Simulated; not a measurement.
Born–Oppenheimer molecular dynamics of ClFH4OSi (8 atoms, charge 0, multiplicity 1). It starts at the highest image of a converged band. Of that band: Neighbouring images differ by up to 1.8 eV, so the band resolves the path poorly. A vibrational analysis at the climbing image gives one clearly imaginary mode, 967i cm⁻¹: a first-order saddle point.

Computed with RKS revPBE-D4/6-31G* in the program.

```yaml
ensemble: NVE (velocity Verlet)
time_step: 0.5 fs
steps_asked: 200
starting_velocities_drawn_for: 300 K
seed: 5603
```

First frame:

```xyz
8
Properties=species:S:1:pos:R:3
Si 0.029 -0.161 0.044
H 0.207 0.271 1.676
Cl 1.792 0.141 -1.010
H -0.707 1.119 -0.171
O -1.129 -1.241 -0.467
H -0.881 -2.175 -0.318
F 0.882 -1.626 1.085
H 0.614 -0.655 1.718
```

(1) How far do the bonds stretch over the last three quarters of this one trajectory? (Pairs bonded in most of those frames.)

## Answers

(1) 
```
   bond  mean (Å)  spread (Å)  shortest  longest
Si1–Cl3     2.081       0.033      2.00     2.12
 Si1–H4     1.499       0.033      1.45     1.57
 Si1–O5     1.669       0.059      1.54     1.76
 Si1–F7     1.662       0.129      1.44     1.87
  H2–H8     0.753       0.040      0.69     0.81
  O5–H6     0.985       0.033      0.93     1.04
```

Mean temperature of the second half: 2524 K. The conserved energy stayed within 0.33 meV per atom of its start (net change -0.021 meV per atom), so the integration is sound. The kinetic energy rose, since the run started high on the potential surface and went downhill. It ends in pieces (ClFH2OSi + H2), so much of that is their flight and rotation, not heat. A run of 0.1 ps of so small a system gives no equilibrium averages. The orbitals stay closed-shell, which can raise the energy where a bond breaks towards radicals; this wasn't checked here.

Time of the run: 6.4 min on 1 thread of Arm Neoverse V2, on a shared host, peak memory 0.15 GiB.
